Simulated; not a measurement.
Question: The mean radii <r> (bohr) of the occupied orbitals of an atom or ion are listed with their occupations. All-electron calculation, scalar-relativistic Kohn-Sham, PBEsol, spin-unpolarised, spherical densities, finite nucleus; Fermi nuclear charge, rms radius of each element as measured or else 0.836 A^(1/3) + 0.57 fm. Program: a radial shooting solver on a logarithmic mesh with Libxc functionals.

| orbital | occ. | <r> |
|---|---|---|
| 1s | 2 | 0.01033 |
| 2s | 2 | 0.04336 |
| 2p | 6 | 0.04307 |
| 3s | 2 | 0.1129 |
| 3p | 6 | 0.1216 |
| 3d | 10 | 0.1120 |
| 4s | 2 | 0.2410 |
| 4p | 6 | 0.2684 |
| 4d | 10 | 0.2771 |
| 4f | 14 | 0.2640 |
| 5s | 2 | 0.4785 |
| 5p | 6 | 0.5508 |
| 5d | 10 | 0.6248 |
| 6s | 2 | 0.9962 |
| 5f | 14 | 0.7729 |
| 6p | 5 | 1.251 |
| 7s | 2 | 2.648 |
| 6d | 8 | 1.932 |

Name the element and its charge.

Answer: Z = 109, meitnerium, charge 0: Mt in [Hg] 5f14 6p5 6d8 7s2. The 1s radius gives Z: for a bare nucleus <r> = (2 gamma + 1)/(2Z) with gamma = sqrt(1 - (Z/c)^2), 0.01015 bohr for Z = 109, and screening makes it slightly larger (0.01033 here). The occupations add up to 109, and the charge is Z minus that.

Run time: the calculation behind this took 0.2 s on one thread (processor not recorded).
